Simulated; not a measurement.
# Which isomer of C3H7FSi gives these data?

These gas-phase data were calculated for one isomer of C3H7FSi at PBE0-D3(BJ)/def2-SVP (harmonic, unscaled wavenumbers; equilibrium rotational constants with average atomic masses):

| Quantity | Value |
| --- | --- |
| rotational constants | 7.911, 3.043, 2.549 GHz |
| all wavenumbers above 1500 cm⁻¹ | 3172, 3171, 3126, 3091, 3090, 3069, 2243 |

Candidates:

(1) `F[SiH]1CCC1`, a singlet
(2) `C=C(C)[SiH2]F`, a singlet
(3) `C=CC[SiH2]F`, a singlet
(4) `F[SiH2]C1CC1`, a singlet

Q: Assign the data to one candidate and say why.

A: Candidate (1). 1 mode lies between 2000 and 2380 cm⁻¹, one for each Si–H bond, while (2) has 2, (3) has 2, (4) has 2.

The same quantities for all candidates:

```tsv
	rotational constants (GHz)	wavenumbers above 1500 cm⁻¹	E above the lowest, PBE0-D3(BJ)/def2-SVP (kcal/mol)
(1)	7.911, 3.043, 2.549	3172, 3171, 3126, 3091, 3090, 3069, 2243	0.0
(2)	7.038, 2.656, 1.998	3245, 3147, 3138, 3119, 3039, 2246, 2245, 1707	10.6
(3)	12.74, 1.752, 1.681	3266, 3171, 3159, 3139, 3073, 2263, 2254, 1729	11.1
(4)	9.744, 2.264, 2.04	3248, 3238, 3171, 3149, 3143, 2255, 2243	11.8
```

Harmonic stretches to hydrogen usually lie a few per cent above observed fundamentals. Each candidate is one conformer. Programs: an electronic-structure code.

Timing: 8 timed runs behind this (inputs of 12 atoms) took 18 s to 2.4 min of wall time each (median 89 s), on 2 threads of Arm Neoverse V1. Launch command: `dft run input.yaml --threads 2 --pin off --max-ram 4350MiB --events-out events.jsonl --progress --plain --runs-dir runs`. The hosts were shared, so the times are rough. The program was a development build.
